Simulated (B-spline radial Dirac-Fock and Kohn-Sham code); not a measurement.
# Ionisation of each subshell: Rf⁶⁷⁺

System: the Rf⁶⁷⁺ ion, configuration [Kr] 4d1 (predicted ground configuration); nuclear rms radius 5.9532 fm (A = 267).

These are calculated numbers from a B-spline atomic structure program; the model is relaxed Dirac-Fock hole states (ΔSCF) with Breit and QED corrections and a finite nucleus. Electron correlation is not included. Energies are counted from the vacuum level.

All terms are in eV, carry their sign (relaxation lowers the binding energy) and add up to the binding energy; ⟨r⟩ is the mean radius of the orbital in the initial state.

| subshell | −ε (Koopmans) | relaxation | Breit | self-energy | vacuum polarisation | binding energy | ⟨r⟩ (bohr) |
| --- | --- | --- | --- | --- | --- | --- | --- |
| K (1s) | 162322.0 | -73.90 | -749.25 | -575.01 | 175.10 | 161098.9 | 0.011 |
| L1 (2s) | 35453.6 | -28.34 | -101.80 | -103.45 | 31.17 | 35251.1 | 0.046 |
| L2 (2p1/2) | 34469.1 | -34.75 | -166.45 | -16.69 | 5.83 | 34257.0 | 0.037 |
| L3 (2p3/2) | 27257.8 | -26.36 | -79.61 | -9.70 | -0.84 | 27141.3 | 0.049 |
| M1 (3s) | 12335.7 | -6.71 | -23.30 | -24.97 | 7.67 | 12288.4 | 0.120 |
| M2 (3p1/2) | 11895.2 | -7.92 | -37.42 | -4.79 | 1.61 | 11846.7 | 0.111 |
| M3 (3p3/2) | 10108.8 | -5.69 | -17.43 | -2.94 | -0.27 | 10082.5 | 0.131 |
| M4 (3d3/2) | 9453.1 | -7.82 | -16.12 | 1.28 | -0.31 | 9430.1 | 0.113 |
| M5 (3d5/2) | 9119.7 | -6.98 | -11.05 | 0.49 | -0.28 | 9101.9 | 0.118 |
| N1 (4s) | 5866.1 | -0.93 | -7.89 | -8.34 | 2.57 | 5851.5 | 0.241 |
| N2 (4p1/2) | 5652.8 | -1.12 | -12.25 | -1.58 | 0.56 | 5638.5 | 0.236 |
| N3 (4p3/2) | 5045.5 | -0.80 | -5.66 | -1.02 | -0.10 | 5038.0 | 0.265 |
| N4,5 (4d) | 4699.1 | -0.88 | -3.91 | 0.23 | -0.10 | 4694.5 | 0.259 |

For the deepest level, K (1s), the Breit terms make up -0.465 % of the binding energy, QED -0.248 % and orbital relaxation -0.046 %.

Spin-orbit splittings: 2p 7115.8 eV, 3p 1764.2 eV, 3d 328.2 eV, 4p 600.5 eV.

Going to the tabulated ground configuration of the next ion removes an electron from N4,5 (4d), computed at 4694.5 eV. NIST lists 4760 ± 40 eV as the ionisation energy of this species (theoretical), +65.54 eV from the computed value. Where a p, d or f shell is open in either ion the computed value averages over both j values and all terms, while the table refers to the lowest levels; that difference holds spin-orbit splitting (largest in heavy or highly charged ions), term energies where several electrons share open shells, and correlation, and it can reach 10 % or more.
